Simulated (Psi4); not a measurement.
C4H14B2, singlet, geometry from GFN2-xTB. Base run: TPSS/6-31G** in Psi4.

The Psi4 input:
```
memory 2 GB

molecule mol {
0 1
B     0.922987   -0.012720   -0.000724
B    -0.922987    0.012720    0.000724
H     0.013216    0.959393   -0.006688
C     1.767173   -0.014849    1.361971
H     2.405765   -0.893964    1.430934
H     1.148190   -0.000090    2.255862
H     2.429751    0.847219    1.418795
C     1.764772   -0.033825   -1.364742
H     2.403253   -0.913823   -1.422587
H     2.427238    0.827361   -1.434726
H     1.144216   -0.031501   -2.257661
H    -0.013216   -0.959393    0.006688
C    -1.764772    0.033825    1.364742
H    -2.427238   -0.827361    1.434726
H    -2.403253    0.913823    1.422587
H    -1.144216    0.031501    2.257661
C    -1.767173    0.014849   -1.361971
H    -2.429751   -0.847219   -1.418795
H    -1.148190    0.000090   -2.255862
H    -2.405765    0.893964   -1.430934
}

set {
  basis 6-31g**
  reference rks
}

energy('tpss')
print_variables()
```

The base run was repeated with changes; each row names its change, and settings that it needs were set with it.

| change | ΔE vs base (eV) | <S^2> | SCF cycles |
|---|---|---|---|
| base | 0.00 | 0.000 | 8 |
| charge = 2; multiplicity = 1 | 25.27 | 0.000 | 10 |
| charge = -1; multiplicity = 2 | 2.15 | 0.755 | 9 |
| charge = 1; multiplicity = 2 | 9.57 | 0.752 | 8 |
| reference = unrestricted | 0.00 | 0.000 | 8 |
| charge = 1; multiplicity = 4 | ___ | ___ | 10 |
| charge = 0; multiplicity = 5 | 15.06 | 6.008 | 12 |
| charge = 0; multiplicity = 3 | ___ | ___ | 9 |

Fill in the missing entries.


- charge = 1; multiplicity = 4, ΔE vs base (eV): 16.20
- charge = 1; multiplicity = 4, <S^2>: 3.758
- charge = 0; multiplicity = 3, ΔE vs base (eV): 6.16
- charge = 0; multiplicity = 3, <S^2>: 2.005

Open shells are given as the SCF converged; they aren't shown to be the lowest states, and a large step between rows can be another state.

All states are at the same geometry, so the differences are vertical. Another spin state of an ion may lie lower. Anions depend strongly on diffuse functions, and one that lies above the neutral species isn't bound at this level. A row whose <S^2> is well above S(S+1) is a mixture of spin states.
